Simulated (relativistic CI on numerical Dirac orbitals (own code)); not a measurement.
# Electric-dipole lines of Ds⁴²⁺

These numbers are calculated, not measured: Dirac-Coulomb-Breit CI, KLI orbitals optimised for each configuration, model QED, unscaled Slater integrals (own radial code, finite nucleus).

Configurations in the expansion (outside the closed core [Kr] 4d10): 4f¹⁴5s²5p⁶, 4f¹⁴5s²5p⁵5d, 4f¹⁴5s²5p⁵5f, 4f¹⁴5s5p⁶5d, 4f¹⁴5s²5p⁵5g, 4f¹⁴5s5p⁶5f, 4f¹⁴5s²5p⁵6s, 4f¹⁴5s5p⁶5g, 4f¹⁴5s²5p⁵6p, 4f¹⁴5s²5p⁵6d, 4f¹⁴5s5p⁶6s, 4f¹³5s²5p⁶5d, 4f¹⁴5s²5p⁵6f, 4f¹⁴5s5p⁶6p, 4f¹⁴5p⁶5d5f, 4f¹⁴5p⁶5d², 4f¹⁴5p⁵5d³, 4f¹⁴5p⁵5d²5f, 4f¹⁴5p⁵5d²5g, 4f¹⁴5p⁵5d²6s, 4f¹⁴5p⁶5f², 4f¹⁴5p⁵5d5f², 4f¹⁴5p⁵5f³, 4f¹⁴5p⁵5f²5g, 4f¹⁴5p⁵5f²6s, 4f¹⁴5p⁶5g², 4f¹⁴5p⁵5d5g², 4f¹⁴5p⁵5f5g², 4f¹⁴5p⁵5g³, 4f¹⁴5p⁵5g²6s. Double excitations out of closed p, d and f shells are left out; levels of such configurations are missing from the list, as are those of other unlisted configurations, and high levels can miss mixing partners. These lack a partner that the ground configuration has and come out too high: 4f¹⁴5s²5p⁵6p, 4f¹⁴5s²5p⁵6d, 4f¹³5s²5p⁶5d, 4f¹⁴5s²5p⁵6f.

```tsv
λ vac (Å)	Lower	Upper	A (s⁻¹)	E lower (10³ cm⁻¹)	E upper (10³ cm⁻¹)
25.118	4f¹⁴5s²5p⁶ ¹S0 [1]	4f¹⁴5s²5p⁵6s ¹P°1 [23]	4.96e+12	0.0	3981.2
27.315	4f¹⁴5s²5p⁵5d ³F°4 [6]	4f¹⁴5s²5p⁵6p ³D3 [43]	2.10e+12	1580.1	5241.1
30.720	4f¹⁴5s²5p⁶ ¹S0 [1]	4f¹⁴5s²5p⁵5d ³D°1 [12]	8.11e+12	0.0	3255.2
32.140	4f¹⁴5s²5p⁵5d ³F°3 [4]	4f¹⁴5s²5p⁵6p ³D2 [28]	2.77e+12	1300.6	4412.0
35.049	4f¹⁴5s²5p⁵5d ¹D°2 [7]	4f¹⁴5s5p⁶5d ¹D2 [29]	2.50e+12	1598.1	4451.2
35.264	4f¹⁴5s²5p⁵5f ¹F3 [17]	4f¹⁴5s5p⁶5f ¹F°3 [59]	2.21e+12	3357.3	6193.1
35.380	4f¹⁴5s²5p⁵5g ³H°6 [33]	4f¹⁴5s5p⁶5g ³G5 [102]	3.68e+12	4948.3	7774.8
35.398	4f¹⁴5s²5p⁵5d ³F°3 [4]	4f¹⁴5s5p⁶5d ³D2 [25]	3.96e+12	1300.6	4125.6
35.428	4f¹⁴5s²5p⁵5f ³G5 [16]	4f¹⁴5s5p⁶5f ³F°4 [58]	3.19e+12	3338.0	6160.7
35.445	4f¹⁴5s²5p⁵5d ³P°1 [3]	4f¹⁴5s5p⁶5d ³D1 [24]	3.04e+12	1286.6	4107.9
35.451	4f¹⁴5s²5p⁵5f ³G4 [14]	4f¹⁴5s5p⁶5f ³F°3 [57]	2.99e+12	3274.3	6095.2
35.460	4f¹⁴5s²5p⁵5d ³F°4 [6]	4f¹⁴5s5p⁶5d ³D3 [26]	3.70e+12	1580.1	4400.2
35.486	4f¹⁴5s²5p⁵5g ³H°5 [32]	4f¹⁴5s5p⁶5g ³G4 [101]	3.03e+12	4948.3	7766.2
35.515	4f¹⁴5s²5p⁵5d ³D°2 [5]	4f¹⁴5s5p⁶5d ³D2 [25]	1.74e+12	1309.9	4125.6
35.740	4f¹⁴5s²5p⁵5d ³D°2 [5]	4f¹⁴5s5p⁶5d ³D1 [24]	2.53e+12	1309.9	4107.9
36.031	4f¹⁴5s²5p⁵5f ³F4 [18]	4f¹⁴5s5p⁶5f ³F°4 [58]	1.76e+12	3385.3	6160.7
36.163	4f¹⁴5s²5p⁵5d ³D°3 [8]	4f¹⁴5s5p⁶5d ³D3 [26]	1.73e+12	1634.9	4400.2
49.440	4f¹⁴5p⁶5d² ¹G4 [115]	4f¹⁴5p⁶5d5f ¹H°5 [206]	3.55e+12	8570.1	10592.8
50.322	4f¹⁴5s²5p⁵5d ³F°2 [10]	4f¹⁴5s²5p⁵5f ³G3 [38]	1.66e+12	3133.6	5120.8
50.417	4f¹⁴5s²5p⁵5d ³D°2 [5]	4f¹⁴5s²5p⁵5f ³F3 [15]	1.34e+12	1309.9	3293.4
50.522	4f¹⁴5s²5p⁵5d ³P°1 [3]	4f¹⁴5s²5p⁵5f ³D2 [13]	9.48e+11	1286.6	3266.0
50.665	4f¹⁴5s²5p⁵5d ³F°3 [4]	4f¹⁴5s²5p⁵5f ³G4 [14]	1.65e+12	1300.6	3274.3
50.773	4f¹⁴5s5p⁶5d ³D2 [25]	4f¹⁴5s5p⁶5f ³F°3 [57]	1.34e+12	4125.6	6095.2
52.270	4f¹⁴5s²5p⁵5d ³D°1 [12]	4f¹⁴5s²5p⁵5f ³F2 [39]	1.45e+12	3255.2	5168.4
56.580	4f¹⁴5s²5p⁵5d ³P°2 [20]	4f¹⁴5s²5p⁵5f ³D3 [40]	1.41e+12	3446.4	5213.8
56.618	4f¹⁴5s²5p⁶ ¹S0 [1]	4f¹⁴5s²5p⁵5d ¹P°1 [9]	2.27e+12	0.0	1766.2
56.803	4f¹⁴5s5p⁶5d ³D3 [26]	4f¹⁴5s5p⁶5f ³F°4 [58]	1.25e+12	4400.2	6160.7
56.843	4f¹⁴5s²5p⁵5d ¹D°2 [7]	4f¹⁴5s²5p⁵5f ¹F3 [17]	1.06e+12	1598.1	3357.3
56.887	4f¹⁴5s²5p⁵5d ³F°4 [6]	4f¹⁴5s²5p⁵5f ³G5 [16]	1.29e+12	1580.1	3338.0
57.007	4f¹⁴5s²5p⁵5d ³F°3 [21]	4f¹⁴5s²5p⁵5f ³G4 [41]	1.28e+12	3461.3	5215.4
57.131	4f¹⁴5s²5p⁵5d ³D°3 [8]	4f¹⁴5s²5p⁵5f ³F4 [18]	1.18e+12	1634.9	3385.3
57.409	4f¹⁴5s5p⁶5d ¹D2 [29]	4f¹⁴5s5p⁶5f ¹F°3 [59]	1.32e+12	4451.2	6193.1
59.179	4f¹⁴5s²5p⁵5f ³D1 [11]	4f¹⁴5s²5p⁵5g ³F°2 [30]	7.73e+11	3226.9	4916.7
59.706	4f¹⁴5s²5p⁵5f ³D2 [13]	4f¹⁴5s²5p⁵5g ³F°3 [31]	6.88e+11	3266.0	4940.8
59.741	4f¹⁴5s²5p⁵5f ³G4 [14]	4f¹⁴5s²5p⁵5g ³H°5 [32]	1.01e+12	3274.3	4948.3
60.819	4f¹⁴5s²5p⁵5d ¹P°1 [9]	4f¹⁴5s²5p⁵5f ¹D2 [19]	8.66e+11	1766.2	3410.5
62.101	4f¹⁴5s²5p⁵5f ³G5 [16]	4f¹⁴5s²5p⁵5g ³H°6 [33]	9.42e+11	3338.0	4948.3
62.193	4f¹⁴5s²5p⁵5f ³F4 [18]	4f¹⁴5s²5p⁵5g ³G°5 [36]	8.98e+11	3385.3	4993.2
62.214	4f¹⁴5s²5p⁵5f ³G4 [41]	4f¹⁴5s²5p⁵5g ³H°5 [75]	9.33e+11	5215.4	6822.8
63.083	4f¹⁴5s²5p⁵5f ¹D2 [19]	4f¹⁴5s²5p⁵5g ¹F°3 [37]	7.25e+11	3410.5	4995.7
66.099	4f¹⁴5s²5p⁵6p ³D2 [28]	4f¹⁴5s²5p⁵6d ³F°3 [50]	1.21e+12	4412.0	5924.9
78.234	4f¹⁴5s²5p⁵6s ³P°2 [22]	4f¹⁴5s²5p⁵6p ³D3 [43]	7.13e+11	3962.9	5241.1
104.42	4f¹⁴5s²5p⁵6d ³F°3 [50]	4f¹⁴5s²5p⁵6f ³G4 [83]	5.19e+11	5924.9	6882.6
117.21	4f¹⁴5s²5p⁵6d ³F°4 [52]	4f¹⁴5s²5p⁵6f ³G5 [86]	4.04e+11	6069.2	6922.4
120.76	4f¹⁴5s²5p⁵6p ³D3 [43]	4f¹⁴5s²5p⁵6d ³F°4 [52]	3.12e+11	5241.1	6069.2
```

Terms are leading LS components. Brackets give the number of a level in order of energy, since labels repeat. The list gives strong lines, with weight on those to low levels, without lines whose two gauges differ by over a factor of 2.5, among the lowest 400 of 5922 levels, so that lines to higher ones, which can be the strongest, are missing. Levels whose partners in the same complex of configurations lie outside the list can be far off, and so can their lines. Rates are taken at the computed energies, electric ones in the length gauge.

At this charge energies of transitions that change n are usually good to better than 1 %, and those within a shell (Δn = 0) to a few per cent.

LS names give the leading component of a level, which can be under half, so a name can repeat, a term be missing and a line seem to break the LS rules.

Run time: the calculation behind this took 6.7 s (wall time) on one thread of Arm Neoverse V2. The host was shared with other jobs, which can slow a run.
